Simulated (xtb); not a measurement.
H7Si3, charge +1, singlet, at a GFN2-xTB geometry (a state made from the parent by changing its charge); GFN2-xTB (xtb).

xtb was given this input:
```
$ xtb mol.xyz --gfn 2 --chrg 1 --hess --json

# file mol.xyz
10

Si     1.99021143     0.48810223    -0.27569413
Si     0.02973324    -0.83196335    -0.18771791
Si    -1.95702212     0.31208490     0.45284327
H      3.42755488     0.24164392    -0.08415758
H      2.00307832     1.91755025    -0.60949375
H      0.09035199    -1.37894484    -1.55796462
H      0.50634798    -1.92392707     0.68489403
H     -3.04730110    -0.65603819     0.44410341
H     -2.15722693     1.38834973    -0.51630882
H     -1.70372071     0.85623309     1.78689012
```

What the program printed (banner, timings and long lists left out):

```
   ID    Z sym.   atoms
    1   14 Si     1-3
    2    1 H      4-10

           -------------------------------------------------
          |                Calculation Setup                |
           -------------------------------------------------

           -------------------------------------------------
          |                 G F N 2 - x T B                 |
           -------------------------------------------------

          ...................................................
          :                      SETUP                      :
          :.................................................:
          :  # basis functions                  37          :
          :  # atomic orbitals                  34          :
          :  # shells                           16          :
          :  # electrons                        18          :
          :  max. iterations                   250          :
          :  Hamiltonian                  GFN2-xTB          :
          :  restarted?                      false          :
          :  GBSA solvation                  false          :
          :  PC potential                    false          :
          :  electronic temp.          300.0000000     K    :
          :  accuracy                    1.0000000          :
          :  -> integral cutoff          0.2500000E+02      :
          :  -> integral neglect         0.1000000E-07      :
          :  -> SCF convergence          0.1000000E-05 Eh   :
          :  -> wf. convergence          0.1000000E-03 e    :
          :  Broyden damping             0.4000000          :
          :  net charge                          1          :
          :  unpaired electrons                  0          :
          ...................................................

 iter      E             dE          RMSdq      gap      omega  full diag
   1     -8.2801239 -0.828012E+01  0.115E+01    2.43       0.0  T
   2     -8.3725142 -0.923902E-01  0.907E+00    1.58       1.0  T
   3     -8.3745322 -0.201807E-02  0.316E+00    1.76       1.0  T
   4     -8.3752348 -0.702616E-03  0.136E+00    1.56       1.0  T
   5     -8.3770796 -0.184479E-02  0.288E-01    1.87       1.0  T
   6     -8.3771824 -0.102785E-03  0.208E-01    1.82       1.0  T
   7     -8.3772348 -0.523610E-04  0.832E-02    1.86       1.0  T
   8     -8.3772380 -0.318865E-05  0.377E-02    1.88       1.0  T
   9     -8.3772395 -0.153738E-05  0.201E-02    1.86       1.6  T
  10     -8.3772400 -0.472985E-06  0.660E-03    1.86       4.8  T
  11     -8.3772400 -0.277437E-07  0.264E-03    1.86      12.0  T
  12     -8.3772400 -0.106956E-07  0.126E-03    1.86      25.0  T
  13     -8.3772400 -0.253669E-09  0.667E-04    1.86      47.4  T
  14     -8.3772400 -0.289573E-09  0.207E-04    1.86     152.9  T

   *** convergence criteria satisfied after 14 iterations ***

         :::::::::::::::::::::::::::::::::::::::::::::::::::::
         ::                     SUMMARY                     ::
         :::::::::::::::::::::::::::::::::::::::::::::::::::::
         :: total energy              -8.305654947569 Eh    ::
         :: gradient norm              0.000085647712 Eh/a0 ::
         :: HOMO-LUMO gap              1.864438160635 eV    ::
         ::.................................................::
         :: SCC energy                -8.377232593554 Eh    ::
         :: -> isotropic ES            0.111401883177 Eh    ::
         :: -> anisotropic ES         -0.014030737747 Eh    ::
         :: -> anisotropic XC         -0.010678955917 Eh    ::
         :: -> dispersion             -0.005558213841 Eh    ::
         :: repulsion energy           0.071577645985 Eh    ::
         :: add. restraining           0.000000000000 Eh    ::
         :: total charge               1.000000000000 e     ::
         :::::::::::::::::::::::::::::::::::::::::::::::::::::

           -------------------------------------------------
          |                Numerical Hessian                |
           -------------------------------------------------
step length          :   0.00500
SCC accuracy         :   0.30000
Hessian scale factor :   1.00000
frozen atoms in %    :   0.00000    0
RMS gradient         :   0.00009
estimated CPU  time      0.01 min

writing file <hessian>.

 projected vibrational frequencies (cm⁻¹)
eigval :       -0.00    -0.00     0.00     0.00     0.00     0.00
eigval :       27.22    38.31    77.80   256.77   282.83   343.01
eigval :      398.32   439.51   452.40   484.46   578.09   612.74
eigval :      739.26   754.46   760.96   790.85   866.68  2144.89
eigval :     2151.27  2208.76  2263.68  2275.43  2285.41  2318.66
           -------------------------------------------------
          |                Property Printout                |
           -------------------------------------------------

    * Orbital Energies and Occupations

         #    Occupation            Energy/Eh            Energy/eV
      -------------------------------------------------------------
         1        2.0000           -0.9553297             -25.9958
         2        2.0000           -0.8737104             -23.7749
         3        2.0000           -0.7922044             -21.5570
         4        2.0000           -0.6129209             -16.6784
         5        2.0000           -0.5900516             -16.0561
         6        2.0000           -0.5794692             -15.7682
         7        2.0000           -0.5773629             -15.7108
         8        2.0000           -0.5698142             -15.5054
         9        2.0000           -0.5357356             -14.5781 (HOMO)
        10                         -0.4672210             -12.7137 (LUMO)
        11                         -0.4154195             -11.3041
        12                         -0.3847830             -10.4705
        13                         -0.3707092             -10.0875
        14                         -0.3551371              -9.6638
[...]

molecular dipole:
                 x           y           z       tot (Debye)
 q only:        1.299       0.255      -0.148
   full:        0.969       0.284      -0.077       2.575
molecular quadrupole (traceless):
                xx          xy          yy          xz          yz          zz
 q only:       11.356       2.758      -5.079      -2.392      -0.338      -6.277
  q+dip:       13.309       3.333      -5.706      -2.461      -0.887      -7.604
Molecule has no symmetry elements
It seems to be the C1 point group
   full:       11.006       2.412      -6.404      -2.650       0.114      -4.602

           -------------------------------------------------
          |               Frequency Printout                |
           -------------------------------------------------
 projected vibrational frequencies (cm⁻¹)
eigval :       -0.00    -0.00     0.00     0.00     0.00     0.00
eigval :       27.22    38.31    77.80   256.77   282.83   343.01
eigval :      398.32   439.51   452.40   484.46   578.09   612.74
eigval :      739.26   754.46   760.96   790.85   866.68  2144.89
eigval :     2151.27  2208.76  2263.68  2275.43  2285.41  2318.66
 reduced masses (amu)
   1: 22.34   2: 23.74   3: 23.89   4: 25.94   5: 23.25   6: 24.44   7:  3.50   8:  1.71
   9: 22.03  10:  4.27  11:  4.83  12: 24.41  13: 25.42  14:  4.88  15:  4.38  16:  3.97
  17:  3.17  18:  4.14  19:  2.55  20:  1.91  21:  1.92  22:  2.08  23:  2.10  24:  2.03
  25:  1.68  26:  2.09  27:  1.71  28:  1.51  29:  2.06  30:  2.01
 IR intensities (km·mol⁻¹)
   1:  3.18   2:  5.47   3:  4.64   4: 10.93   5:  3.99   6:  6.49   7:  0.85   8:  0.53
   9:  0.74  10: 10.52  11: 17.08  12: 11.23  13: 13.33  14: 38.05  15:  9.07  16: 15.78
  17:184.44  18:382.19  19:477.72  20:117.19  21:189.93  22:138.49  23:244.02  24:163.70
  25: 79.11  26:228.47  27: 31.28  28:119.80  29:289.77  30:198.98
 Raman intensities (Ä⁴*amu⁻¹)
   1:  0.00   2:  0.00   3:  0.00   4:  0.00   5:  0.00   6:  0.00   7:  0.00   8:  0.00
   9:  0.00  10:  0.00  11:  0.00  12:  0.00  13:  0.00  14:  0.00  15:  0.00  16:  0.00
  17:  0.00  18:  0.00  19:  0.00  20:  0.00  21:  0.00  22:  0.00  23:  0.00  24:  0.00
  25:  0.00  26:  0.00  27:  0.00  28:  0.00  29:  0.00  30:  0.00
 output can be read by thermo (or use thermo option).
 writing <g98.out> molden fake output.
 recommended (thermochemical) frequency scaling factor: 1.0
           -------------------------------------------------
          |             Thermodynamic Functions             |
           -------------------------------------------------

c1  symmetry found (for desy threshold:  0.10E+00) used in thermo

          ...................................................
          :                      SETUP                      :
          :.................................................:
          :  # frequencies                          24      :
          :  # imaginary freq.                       0      :
          :  linear?                             false      :
          :  only rotor calc.                    false      :
          :  symmetry                               c1      :
          :  rotational number                       1      :
          :  scaling factor                  1.0000000      :
          :  rotor cutoff                   50.0000000 cm⁻¹ :
          :  imag. cutoff                  -20.0000000 cm⁻¹ :
          :.................................................:

    mode    ω/cm⁻¹     T·S(HO)/kcal·mol⁻¹    T·S(FR)/kcal·mol⁻¹   T·S(vib)
   ------------------------------------------------------------------------
       1     27.22    -1.79552 (  8.08%)    -1.23578 ( 91.92%)    -1.28098
       2     38.31    -1.59344 ( 25.64%)    -1.13478 ( 74.36%)    -1.25237
       3     77.80    -1.17639 ( 85.43%)    -0.92527 ( 14.57%)    -1.13979
       4    256.77    -0.50197 ( 99.86%)    -0.57175 (  0.14%)    -0.50207
       5    282.83    -0.45214 ( 99.90%)    -0.54313 (  0.10%)    -0.45223
   ------------------------------------------------------------------------

   temp. (K)  partition function   enthalpy   heat capacity  entropy
                                   cal/mol     cal/K/mol   cal/K/mol   J/K/mol
 298.15  VIB   755.                 3539.886     20.218     22.051
         ROT  0.151E+06              888.752      2.981     26.684
         INT  0.114E+09             4428.638     23.199     48.734
         TR   0.844E+27             1481.254      4.968     39.429
         TOT                        5909.8923    28.1675    88.1634   368.8757

       T/K    H(0)-H(T)+PV         H(T)/Eh          T*S/Eh         G(T)/Eh
   ------------------------------------------------------------------------
    298.15    0.941801E-02    0.630729E-01    0.418893E-01    0.211836E-01
   ------------------------------------------------------------------------

         :::::::::::::::::::::::::::::::::::::::::::::::::::::
         ::                  THERMODYNAMIC                  ::
         :::::::::::::::::::::::::::::::::::::::::::::::::::::
         :: total free energy          -8.284471306515 Eh   ::
         ::.................................................::
         :: total energy               -8.305654947697 Eh   ::
         :: zero point energy           0.053654902745 Eh   ::
         :: G(RRHO) w/o ZPVE           -0.032471261564 Eh   ::
         :: G(RRHO) contrib.            0.021183641181 Eh   ::
         :::::::::::::::::::::::::::::::::::::::::::::::::::::

           -------------------------------------------------
          | TOTAL ENERGY               -8.305654947697 Eh   |
          | TOTAL ENTHALPY             -8.242582032025 Eh   |
          | TOTAL FREE ENERGY          -8.284471306515 Eh   |
          | GRADIENT NORM               0.000085126862 Eh/α |
          | HOMO-LUMO GAP               1.864377237870 eV   |
           -------------------------------------------------

normal termination of xtb
```
